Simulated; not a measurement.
Species: C11Si11H28 rod of 4 cages (charge 0, multiplicity 1).

Calculation: PBE-D3(BJ)/def2-SVP run with an electronic-structure code. No frequencies were computed at this level.

Input:
```yaml
crystal:
  periodic: [false, false, false]
  atoms:
    - { symbol: Si, position_ang: [0.55519, -1.641847, -0.526988] }
    - { symbol: C, position_ang: [-0.570272, -2.730609, 0.561131] }
    - { symbol: C, position_ang: [-0.541738, -0.541729, -1.636676] }
    - { symbol: C, position_ang: [1.644565, -0.522918, 0.557841] }
    - { symbol: Si, position_ang: [-1.641907, -3.8512, -0.52455] }
    - { symbol: Si, position_ang: [-1.638658, -1.638636, -2.725845] }
    - { symbol: Si, position_ang: [-1.653182, -1.653168, 1.694332] }
    - { symbol: Si, position_ang: [-1.641842, 0.555209, -0.526984] }
    - { symbol: Si, position_ang: [0.552569, 0.552568, -2.728379] }
    - { symbol: Si, position_ang: [0.565604, 0.565595, 1.697061] }
    - { symbol: Si, position_ang: [2.768838, 0.556249, -0.526492] }
    - { symbol: C, position_ang: [-2.718227, -2.718196, -1.597833] }
    - { symbol: C, position_ang: [-2.730614, -0.570244, 0.561134] }
    - { symbol: C, position_ang: [-0.547683, -0.547682, 2.771786] }
    - { symbol: C, position_ang: [-0.5229, 1.64457, 0.557844] }
    - { symbol: C, position_ang: [1.631547, 1.631532, -1.607094] }
    - { symbol: Si, position_ang: [-3.851218, -1.641866, -0.524546] }
    - { symbol: Si, position_ang: [0.556277, 2.768833, -0.526488] }
    - { symbol: C, position_ang: [1.680104, 1.680081, 2.775263] }
    - { symbol: C, position_ang: [3.841905, 1.668469, 0.585511] }
    - { symbol: Si, position_ang: [2.784653, 2.784621, 1.698797] }
    - { symbol: C, position_ang: [1.66851, 3.841887, 0.585515] }
    - { symbol: H, position_ang: [1.430204, -2.51653, -1.356701] }
    - { symbol: H, position_ang: [0.062615, -3.361994, 1.184196] }
    - { symbol: H, position_ang: [2.274101, -1.160346, 1.178743] }
    - { symbol: H, position_ang: [-0.803938, -4.729958, -1.364017] }
    - { symbol: H, position_ang: [-2.483387, -4.735932, 0.306477] }
    - { symbol: H, position_ang: [-0.818498, -2.494221, -3.607885] }
    - { symbol: H, position_ang: [-2.494236, -0.818466, -3.607882] }
    - { symbol: H, position_ang: [-2.498762, -2.49874, 2.57738] }
    - { symbol: H, position_ang: [-2.516517, 1.430233, -1.356694] }
    - { symbol: H, position_ang: [1.405143, -0.272066, -3.609083] }
    - { symbol: H, position_ang: [-0.272057, 1.405153, -3.60908] }
    - { symbol: H, position_ang: [3.657584, -0.284327, -1.368863] }
    - { symbol: H, position_ang: [-3.345297, -3.345258, -2.230893] }
    - { symbol: H, position_ang: [-3.361991, 0.062648, 1.184202] }
    - { symbol: H, position_ang: [-1.165918, 0.063519, 3.42461] }
    - { symbol: H, position_ang: [0.063513, -1.165924, 3.424607] }
    - { symbol: H, position_ang: [-1.16032, 2.274111, 1.178749] }
    - { symbol: H, position_ang: [2.256384, 2.256364, -2.244777] }
    - { symbol: H, position_ang: [-4.729969, -0.803887, -1.364011] }
    - { symbol: H, position_ang: [-4.735957, -2.483338, 0.306481] }
    - { symbol: H, position_ang: [-0.284291, 3.657589, -1.368857] }
    - { symbol: H, position_ang: [1.066378, 2.296251, 3.428048] }
    - { symbol: H, position_ang: [2.296268, 1.066348, 3.428046] }
    - { symbol: H, position_ang: [4.496259, 1.051472, 1.196347] }
    - { symbol: H, position_ang: [4.493239, 2.280679, -0.033508] }
    - { symbol: H, position_ang: [3.645882, 3.645839, 2.545975] }
    - { symbol: H, position_ang: [1.051521, 4.496246, 1.196353] }
    - { symbol: H, position_ang: [2.280726, 4.493216, -0.033504] }
basis:
  gaussian: { orbitals: def2-svp }
hamiltonian:
  xc: pbe
  dispersion: d3bj
relax:
  max_steps: 150
  f_tol: 0.02
scf:
  lower_state_search: "off"
```

Output:

```
Functional definition: PBE
these checks for a lower state are left out or cut short: stability, starts, cluster_reference, orbital_swaps, neighbouring_geometries, increment
5518 factors; their error is unknown
mean field evaluation 1: about -98367.4033 eV, gradient 1.6e2 eV
mean field evaluation 2: about -98242.1454 eV, gradient 2.5e2 eV
mean field evaluation 4: about -98428.0154 eV, gradient 2.0e1 eV
mean field evaluation 8: about -98429.0984 eV, gradient 6.7e-1 eV
mean field evaluation 16: about -98428.6806 eV, gradient 8.3e-3 eV
mean field -98428.68060281 eV, -3617.1872947973 hartree, gradient 3.8e-6 eV, S^2 0.000000; 0 other end points of the search recorded, 0 dependent functions left out
reference -98428.68067774 eV, -3617.1872975510 hartree; 124, 124 occupied and 368, 368 virtual orbitals, 5518 factors
relax step   1: F+E_penalty+E_count = -98431.77609969 eV  Δ(F+E_penalty+E_count) = +0.000e0 eV  max|allowed force component| = 1.073e0 eV/Å  Δτ_max = 0.0000 Å  (24 SCF iters, accepted)
these checks for a lower state are left out or cut short: stability, starts, cluster_reference, orbital_swaps, neighbouring_geometries, increment
5518 factors; their error is unknown
mean field evaluation 32: about -98428.9366 eV, gradient 2.9e-4 eV
mean field -98428.93655894 eV, -3617.1967010115 hartree, gradient 1.7e-6 eV, S^2 0.000000; 0 other end points of the search recorded, 0 dependent functions left out
reference -98428.93663425 eV, -3617.1967037791 hartree; 124, 124 occupied and 368, 368 virtual orbitals, 5518 factors
relax step   2: F+E_penalty+E_count = -98432.02591012 eV  Δ(F+E_penalty+E_count) = -2.498e-1 eV  max|allowed force component| = 3.093e-1 eV/Å  Δτ_max = 0.0519 Å  (22 SCF iters, accepted)
these checks for a lower state are left out or cut short: stability, starts, cluster_reference, orbital_swaps, neighbouring_geometries, increment
5518 factors; their error is unknown
mean field -98428.95961389 eV, -3617.1975482652 hartree, gradient 1.6e-6 eV, S^2 0.000000; 0 other end points of the search recorded, 0 dependent functions left out
reference -98428.95968908 eV, -3617.1975510287 hartree; 124, 124 occupied and 368, 368 virtual orbitals, 5518 factors
relax step   3: F+E_penalty+E_count = -98432.04818016 eV  Δ(F+E_penalty+E_count) = -2.227e-2 eV  max|allowed force component| = 5.566e-2 eV/Å  Δτ_max = 0.0226 Å  (22 SCF iters, accepted)
these checks for a lower state are left out or cut short: stability, starts, cluster_reference, orbital_swaps, neighbouring_geometries, increment
5518 factors; their error is unknown
mean field -98428.96129837 eV, -3617.1976101690 hartree, gradient 1.6e-6 eV, S^2 0.000000; 0 other end points of the search recorded, 0 dependent functions left out
reference -98428.96137362 eV, -3617.1976129344 hartree; 124, 124 occupied and 368, 368 virtual orbitals, 5518 factors
relax step   4: F+E_penalty+E_count = -98432.04962027 eV  Δ(F+E_penalty+E_count) = -1.440e-3 eV  max|allowed force component| = 8.969e-3 eV/Å  Δτ_max = 0.0064 Å  (23 SCF iters, accepted)
Total energy: -98432.04969551 eV, -3617.3111066705 hartree
Atom 0 at     0.552184    -1.638253    -0.510656 Å, force     0.004674    -0.002194     0.001621 eV/Å
Atom 1 at    -0.573727    -2.735879     0.562645 Å, force    -0.005074    -0.000195     0.000829 eV/Å
Atom 2 at    -0.545328    -0.545319    -1.626254 Å, force    -0.000244    -0.000244     0.000432 eV/Å
Atom 3 at     1.644763    -0.515339     0.561319 Å, force    -0.002528     0.006296     0.000384 eV/Å
Atom 4 at    -1.650006    -3.856849    -0.526107 Å, force     0.000845     0.002033    -0.002572 eV/Å
Atom 5 at    -1.643479    -1.643457    -2.718119 Å, force    -0.000336    -0.000336    -0.002325 eV/Å
Atom 6 at    -1.649070    -1.649056     1.695229 Å, force     0.000689     0.000689    -0.002262 eV/Å
Atom 7 at    -1.638248     0.552203    -0.510652 Å, force    -0.002194     0.004674     0.001621 eV/Å
Atom 8 at     0.555972     0.555971    -2.714715 Å, force     0.000359     0.000359    -0.002542 eV/Å
Atom 9 at     0.569289     0.569280     1.702139 Å, force    -0.002322    -0.002322    -0.003142 eV/Å
Atom 10 at     2.775512     0.570966    -0.514889 Å, force    -0.003684    -0.002953    -0.002950 eV/Å
Atom 11 at    -2.735000    -2.734969    -1.609140 Å, force    -0.003589    -0.003589     0.001912 eV/Å
Atom 12 at    -2.735884    -0.573699     0.562648 Å, force    -0.000195    -0.005074     0.000829 eV/Å
Atom 13 at    -0.542312    -0.542311     2.762304 Å, force     0.000411     0.000411     0.007240 eV/Å
Atom 14 at    -0.515321     1.644768     0.561322 Å, force     0.006296    -0.002529     0.000384 eV/Å
Atom 15 at     1.643276     1.643261    -1.605309 Å, force     0.000136     0.000136     0.003261 eV/Å
Atom 16 at    -3.856868    -1.649965    -0.526103 Å, force     0.002033     0.000845    -0.002572 eV/Å
Atom 17 at     0.570994     2.775507    -0.514885 Å, force    -0.002953    -0.003684    -0.002950 eV/Å
Atom 18 at     1.679870     1.679847     2.764511 Å, force     0.002686     0.002686     0.008969 eV/Å
Atom 19 at     3.851421     1.677559     0.587556 Å, force     0.008334     0.004509     0.005417 eV/Å
Atom 20 at     2.790373     2.790341     1.699412 Å, force    -0.000789    -0.000789    -0.003794 eV/Å
Atom 21 at     1.677600     3.851403     0.587560 Å, force     0.004509     0.008333     0.005417 eV/Å
Atom 22 at     1.420164    -2.515126    -1.382640 Å, force    -0.000474    -0.000039     0.000009 eV/Å
Atom 23 at     0.077508    -3.378947     1.197590 Å, force    -0.000667     0.000237     0.000147 eV/Å
Atom 24 at     2.286306    -1.169473     1.196113 Å, force    -0.000281     0.001408    -0.000172 eV/Å
Atom 25 at    -0.784866    -4.738807    -1.392540 Å, force    -0.000360    -0.000264     0.000726 eV/Å
Atom 26 at    -2.512977    -4.751665     0.329664 Å, force     0.000019    -0.000611     0.000960 eV/Å
Atom 27 at    -0.780522    -2.506582    -3.605430 Å, force     0.000369    -0.000030    -0.000197 eV/Å
Atom 28 at    -2.506597    -0.780489    -3.605427 Å, force    -0.000030     0.000369    -0.000197 eV/Å
Atom 29 at    -2.522400    -2.522378     2.565696 Å, force     0.000490     0.000490    -0.000036 eV/Å
Atom 30 at    -2.515113     1.420193    -1.382633 Å, force    -0.000039    -0.000474     0.000009 eV/Å
Atom 31 at     1.414274    -0.310425    -3.603974 Å, force    -0.000643    -0.000295     0.000049 eV/Å
Atom 32 at    -0.310416     1.414285    -3.603971 Å, force    -0.000295    -0.000643     0.000049 eV/Å
Atom 33 at     3.646757    -0.300969    -1.388546 Å, force     0.000548    -0.000149     0.000718 eV/Å
Atom 34 at    -3.372352    -3.372313    -2.262153 Å, force     0.001017     0.001017     0.000865 eV/Å
Atom 35 at    -3.378943     0.077541     1.197596 Å, force     0.000237    -0.000667     0.000147 eV/Å
Atom 36 at    -1.175507     0.088753     3.423988 Å, force    -0.000675     0.001132    -0.005687 eV/Å
Atom 37 at     0.088747    -1.175513     3.423986 Å, force     0.001132    -0.000675    -0.005687 eV/Å
Atom 38 at    -1.169447     2.286316     1.196119 Å, force     0.001408    -0.000281    -0.000172 eV/Å
Atom 39 at     2.279557     2.279537    -2.261783 Å, force     0.000008     0.000008     0.001053 eV/Å
Atom 40 at    -4.738817    -0.784814    -1.392534 Å, force    -0.000264    -0.000360     0.000726 eV/Å
Atom 41 at    -4.751690    -2.512928     0.329668 Å, force    -0.000611     0.000019     0.000960 eV/Å
Atom 42 at    -0.300934     3.646762    -1.388540 Å, force    -0.000149     0.000548     0.000718 eV/Å
Atom 43 at     1.042414     2.305553     3.427210 Å, force     0.000135     0.001710    -0.005619 eV/Å
Atom 44 at     2.305570     1.042384     3.427207 Å, force     0.001710     0.000135    -0.005619 eV/Å
Atom 45 at     4.515477     1.039491     1.210730 Å, force    -0.004644    -0.000614     0.002294 eV/Å
Atom 46 at     4.512656     2.301269    -0.052915 Å, force    -0.005391     0.001473    -0.001078 eV/Å
Atom 47 at     3.664484     3.664440     2.568675 Å, force    -0.000471    -0.000471     0.000604 eV/Å
Atom 48 at     1.039540     4.515465     1.210737 Å, force    -0.000615    -0.004644     0.002294 eV/Å
Atom 49 at     2.301316     4.512633    -0.052911 Å, force     0.001473    -0.005391    -0.001078 eV/Å
Dipole moment:     0.244576     0.244573     0.548963 e Å
Checks for a lower state left out: stability, starts, cluster_reference, orbital_swaps, neighbouring_geometries, increment
```

Cost: very roughly 7 core-minutes.
